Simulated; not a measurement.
Cf2+, 96 electrons, occupied as [Rn] 5f10. Method: Dirac Kohn-Sham, PBE, spin-unpolarised, spherical densities, finite nucleus; open shells fill j = l - 1/2 first; Fermi nuclear charge, rms radius 5.84 fm (estimated from 0.836 A^(1/3) + 0.57 fm); computed with a radial shooting solver on a logarithmic mesh with Libxc functionals.

Unscreened Slater integrals over Kohn-Sham orbitals (eV). Large and small components are both included.

F0(5f7/2,5f7/2): 20.657
F2(5f7/2,5f7/2): 10.042
F4(5f7/2,5f7/2): 6.4930
F6(5f7/2,5f7/2): 4.7455
F0(5f7/2,5f5/2): 21.014
F2(5f7/2,5f5/2): 10.235
F4(5f7/2,5f5/2): 6.6245
G2(5f7/2,5f5/2): 10.219
G4(5f7/2,5f5/2): 6.6164
G6(5f7/2,5f5/2): 4.8388
F0(5f7/2,6p3/2): 16.120
F2(5f7/2,6p3/2): 6.9378
G2(5f7/2,6p3/2): 4.5549
G4(5f7/2,6p3/2): 3.3317
F0(5f7/2,6p1/2): 18.116
G4(5f7/2,6p1/2): 4.5640
F0(5f5/2,5f5/2): 21.386
F2(5f5/2,5f5/2): 10.446
F4(5f5/2,5f5/2): 6.7711
F0(5f5/2,6p3/2): 16.277
F2(5f5/2,6p3/2): 6.8782
G2(5f5/2,6p3/2): 4.3528
G4(5f5/2,6p3/2): 3.2092
F0(5f5/2,6p1/2): 18.338
G2(5f5/2,6p1/2): 6.2159
F0(6p3/2,6p3/2): 14.220
F2(6p3/2,6p3/2): 7.7544
F0(6p3/2,6p1/2): 15.302
G2(6p3/2,6p1/2): 7.6824
F0(6p1/2,6p1/2): 16.798

Run time: the run behind this took 0.26 s of wall time on one thread of Arm Neoverse N1. The host was shared with other jobs, which can slow a run.
